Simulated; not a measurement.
**Ligand exchange: GaH(CH3)F + C3H7N → GaH(CH3)(NH2) + C3H5F**

Species: GaH(CH3)F, singlet; C3H7N `C=CCN`, singlet; GaH(CH3)(NH2), singlet; C3H5F (allyl fluoride) `C=CCF`, singlet. The partners trade F for NH2: Ga–F and C–NH2 bonds give way to Ga–NH2 and C–F.

Shapes, held fixed at every level: PBE0-D4/def2-TZVP. Flexible molecules stand in one conformer, not always the lowest. Programs: an electronic-structure code. Electronic energies: no zero-point or thermal term.

| level | kind | ΔE (kJ/mol) | less CCSD(T)/def2-TZVPP |
| --- | --- | --- | --- |
| HF/def2-TZVPP | Hartree–Fock | +57.3 | +3.0 |
| r2SCAN-D4/def2-TZVPP | meta-GGA | +53.7 | -0.6 |
| wB97M-V/def2-TZVPP | range-separated hybrid | +54.8 | +0.5 |
| wB97X-V/def2-TZVPP | range-separated hybrid | +55.6 | +1.3 |
| B2PLYP/def2-TZVPP | double hybrid | +55.3 | +1.0 |
| MP2/def2-TZVPP | perturbation theory | +58.6 | +4.3 |
| CCSD/def2-TZVPP | coupled cluster or CI | +54.8 | +0.5 |
| CCSD(T)/def2-TZVPP | coupled cluster or CI | +54.3 | 0.0 |

The highest level, CCSD(T)/def2-TZVPP, gives ΔE = +54.3 kJ/mol; the levels span +53.7 to +58.6. The column of differences is taken from that level and isn't an error. No measured value is set beside it here. Relativity is left out for Ga unless named. Correlated rows may include outer-core shells of Ga, which these sets cover unevenly.

Cost: 23 timed runs behind this (inputs of 7 to 11 atoms) needed 2.2 s to 2.1 min of wall time each (median 5.5 s), on 1 to 4 threads of AMD EPYC 9R45 (Zen 5), where recorded. Some hosts were shared, so the times are rough. The program was a development build.
